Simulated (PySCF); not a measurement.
Isomers of C2H10BN, mass 59.091 u with the commonest isotopes. Method: PBE0-D3(BJ)/def2-SVP geometry optimisation, gas phase (PySCF). One conformer each, none proved a minimum here; rigid rotors.

**Question.** Order these by rotational constant A, largest first.
A. `[CH3:1][CH2:2][BH2-:3][NH3+:4]` with C1–C2–B3–N4 -62°
B. `C[BH-](C)[NH3+]`
C. `[CH3:1][BH2-:2][NH2+:3][CH3:4]` with C1–B2–N3–C4 180°
D. `[BH3-][NH+](C)C`
E. `[BH3-:1][NH2+:2][CH2:3][CH3:4]` with B1–N2–C3–C4 180°

**Answer.** E (23023 MHz), C (21502 MHz), A (11999 MHz), D (8192 MHz), B (7010 MHz).

**Question.** Order these by out-of-plane moment Σ m c² = (Ia + Ib − Ic)/2, smallest first.
A. `[CH3:1][CH2:2][BH2-:3][NH3+:4]` with C1–C2–B3–N4 -62°
B. `[CH3:1][BH2-:2][NH2+:3][CH3:4]` with C1–B2–N3–C4 180°
C. `C[BH-](C)[NH3+]`
D. `[BH3-][NH+](C)C`

**Answer.** B (6.61 u·Å²), D (9.08 u·Å²), C (10.06 u·Å²), A (10.45 u·Å²).

**Question.** Order these by rotational constant C, largest first.
A. `[BH3-:1][NH2+:2][CH2:3][CH3:4]` with B1–N2–C3–C4 180°
B. `[BH3-][NH+](C)C`
C. `[CH3:1][BH2-:2][NH2+:3][CH3:4]` with C1–B2–N3–C4 180°
D. `C[BH-](C)[NH3+]`
E. `[CH3:1][CH2:2][BH2-:3][NH3+:4]` with C1–C2–B3–N4 -62°

**Answer.** B (4631 MHz), D (3990 MHz), E (3759 MHz), A (3425 MHz), C (3278 MHz).

```csv
SMILES,point group,Ia (u·Å²),Ib (u·Å²),Ic (u·Å²),κ,μa (D),μb (D),μc (D)
C[BH-](C)[NH3+],Cs,72.10,74.69,126.66,0.84,0.02,4.77,1.63
CC[BH2-][NH3+],C1,42.12,113.25,134.46,-0.83,2.86,4.00,1.45
[BH3-][NH+](C)C,Cs,61.69,65.61,109.14,0.73,5.22,0.01,1.34
C[BH2-][NH2+]C,Cs,23.50,143.88,154.16,-0.97,3.99,3.38,0.00
[BH3-][NH2+]CC,Cs,21.95,138.80,147.54,-0.98,5.53,1.92,0.00
```

Cost: 5 timed runs behind this (PBE0-D3(BJ)/def2-SVP geometry optimisation; inputs of 14 atoms) took 8.4 to 14 s of wall time each (median 13 s), on one thread (processor not recorded).
